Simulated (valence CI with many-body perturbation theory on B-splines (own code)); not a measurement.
Results of a calculation; reference values are marked as such.
**Pa78+: magnetic and hyperfine properties of the levels**

Level of theory: configuration interaction combined with many-body perturbation theory (CI+MBPT): three valence electrons over a frozen Dirac-Fock core [Ne], radial functions for each j: 11 s, 11 p, 9 d, 7 f, 5 g, 2 h, 1 i, with the one-electron correlation potential Σ1 (screened to all orders), the two-electron term Σ2, the three-electron term Σ3, Breit, model QED; selected single and double excitations, second order for the rest (own B-spline code, finite nucleus).

No measured spectrum was set against this ion. As an estimate, large intervals hold to a few tenths of a per cent, small ones and those within an open d or f shell to about a per cent.

A/g_I is the dipole constant over the nuclear g factor μ/I (μ in nuclear magnetons, uniformly magnetised nucleus), B/Q the quadrupole constant per barn. Both hold the static response of the core; the bare values leave it out. Large factors of s and p1/2 electrons are usually good to 5 to 10 %; those of open d and f shells near neutrality can be off by tens of per cent, and small factors of p3/2, d and f electrons come from cancelling terms and can be off by a factor of two or in sign, in half-filled shells by more. B is blank for J = 1/2, where it vanishes, and for nearly pure S terms. Energies count from the lowest level.

Levels are named by their leading jj configuration (3d3/2^4 stands for four electrons in 3d with j = 3/2), which in mixed levels can hold well under half, so a name can repeat and another be missing. Letters in brackets count levels of one name in rising energy.

| Level | E (eV) | g | A/g_I (MHz) | A/g_I bare | B/Q (MHz/b) | B/Q bare |
| --- | --- | --- | --- | --- | --- | --- |
| (3s^2 3p1/2) J=1/2 | 0.0 | 0.635 | 6060000 | 5960000 |  |  |
| (3s 3p1/2^2) J=1/2 | 238.3 | 2.031 | 1.70e+07 | 1.67e+07 |  |  |
| (3s^2 3p3/2) J=3/2 | 998.5 | 1.312 | 460000 | 458000 | 963000 | 953000 |
| (3s 3p1/2 3p3/2) J=3/2 [a] | 1195.0 | 1.597 | 3440000 | 3380000 | 788000 | 779000 |
| (3s 3p1/2 3p3/2) J=5/2 | 1219.5 | 1.316 | 4860000 | 4780000 | 862000 | 853000 |
| (3s 3p1/2 3p3/2) J=3/2 [b] | 1242.1 | 0.966 | 641000 | 639000 | 366000 | 364000 |
| (3s 3p1/2 3p3/2) J=1/2 | 1259.1 | 1.288 | -6900000 | -6770000 |  |  |
| (3s^2 3d3/2) J=3/2 | 1308.2 | 0.835 | 18800 | 29400 | 263000 | 265000 |
| (3s 3p1/2 3d3/2) J=3/2 [a] | 1465.3 | 0.686 | -972000 | -945000 | 300000 | 301000 |
| (3p1/2^2 3p3/2) J=3/2 | 1486.7 | 1.082 | 873000 | 867000 | 635000 | 629000 |
| (3s 3p1/2 3d3/2) J=5/2 | 1493.0 | 1.000 | 4750000 | 4670000 | 121000 | 126000 |
| (3s^2 3d5/2) J=5/2 | 1504.6 | 1.182 | 135000 | 139000 | 194000 | 196000 |
| (3s 3p1/2 3d3/2) J=1/2 | 1529.4 | 0.411 | -7280000 | -7140000 |  |  |
| (3s 3p1/2 3d3/2) J=3/2 [b] | 1544.1 | 1.258 | 3880000 | 3820000 | 255000 | 254000 |
| (3s 3p1/2 3d5/2) J=5/2 [a] | 1705.8 | 1.342 | 1560000 | 1540000 | 182000 | 185000 |
| (3s 3p1/2 3d5/2) J=7/2 | 1726.3 | 1.221 | 3360000 | 3310000 | 103000 | 107000 |
| (3s 3p1/2 3d5/2) J=5/2 [b] | 1739.3 | 1.027 | -48400 | -37800 | 180000 | 181000 |
| (3s 3p1/2 3d5/2) J=3/2 | 1743.6 | 1.112 | -4330000 | -4250000 | 105000 | 107000 |
| (3p1/2^2 3d3/2) J=3/2 | 1755.2 | 0.772 | 252000 | 254000 | 172000 | 176000 |
| (3p1/2^2 3d5/2) J=5/2 | 1989.8 | 1.182 | 83000 | 94000 | 158000 | 161000 |
| (3s 3p3/2^2) J=5/2 | 2207.6 | 1.434 | 3780000 | 3720000 | 108000 | 107000 |
| (3s 3p3/2^2) J=1/2 | 2257.1 | 1.942 | 1.71e+07 | 1.68e+07 |  |  |
| (3s 3p3/2^2) J=3/2 | 2266.4 | 1.182 | -2870000 | -2810000 | -87000 | -86000 |
| (3p1/2 3p3/2^2) J=5/2 | 2460.0 | 1.186 | 2550000 | 2510000 | 57600 | 57200 |
| (3p1/2 3p3/2^2) J=3/2 | 2471.2 | 1.422 | 357000 | 364000 | -33400 | -33500 |
| (3s 3p3/2 3d3/2) J=1/2 [a] | 2490.1 | 1.680 | 1.18e+07 | 1.16e+07 |  |  |
| (3s 3p3/2 3d3/2) J=3/2 [a] | 2492.8 | 1.246 | 881000 | 876000 | 37700 | 34500 |
| (3s 3p3/2 3d3/2) J=1/2 [b] | 2497.7 | 1.111 | 1430000 | 1420000 |  |  |
| (3s 3p3/2 3d3/2) J=7/2 | 2501.4 | 1.196 | 2720000 | 2680000 | 1100000 | 1100000 |
| (3s 3p3/2 3d3/2) J=5/2 [a] | 2503.9 | 1.155 | 927000 | 921000 | 507000 | 501000 |
| (3s 3p3/2 3d3/2) J=3/2 [b] | 2541.5 | 0.996 | 944000 | 936000 | -478000 | -472000 |
| (3s 3p3/2 3d3/2) J=5/2 [b] | 2555.4 | 0.982 | -328000 | -312000 | 461000 | 461000 |
| (3s 3p3/2 3d3/2) J=1/2 [c] | 2565.4 | 0.614 | 4410000 | 4340000 |  |  |
| (3s 3p3/2 3d5/2) J=9/2 | 2677.7 | 1.312 | 2100000 | 2070000 | 1160000 | 1160000 |
| (3s 3p3/2 3d5/2) J=5/2 [a] | 2706.3 | 1.336 | 3200000 | 3150000 | -520000 | -514000 |
| (3s 3p3/2 3d5/2) J=7/2 [a] | 2716.1 | 1.261 | 1410000 | 1390000 | 505000 | 503000 |
| (3p1/2 3p3/2 3d3/2) J=5/2 [a] | 2716.6 | 0.944 | 1600000 | 1580000 | -68400 | -66100 |
| (3s 3p3/2 3d5/2) J=3/2 [a] | 2722.2 | 1.128 | -1650000 | -1610000 | -554000 | -549000 |
| (3p1/2 3p3/2 3d3/2) J=3/2 [a] | 2728.1 | 0.878 | 934000 | 925000 | -531000 | -524000 |
| (3p1/2 3p3/2 3d3/2) J=1/2 [a] | 2732.2 | 0.168 | 3040000 | 2980000 |  |  |

Question: Take the isotope of mass number 231, with I = 3/2, μ = 1.99 μN and Q = -1.72 b. What is the hyperfine structure of (3s^2 3p3/2) J=3/2?

Answer: From the table A = 611000 MHz, B = -1660000 MHz. Shifts from the centre of gravity in MHz: F = 0: -4370000, F = 1: -2100000, F = 2: 787000, F = 3: 960000.

The calculation behind this needed 2.7 min on one thread of AMD EPYC 7R43 (Zen 3). The host was shared with other jobs, which can slow a run.
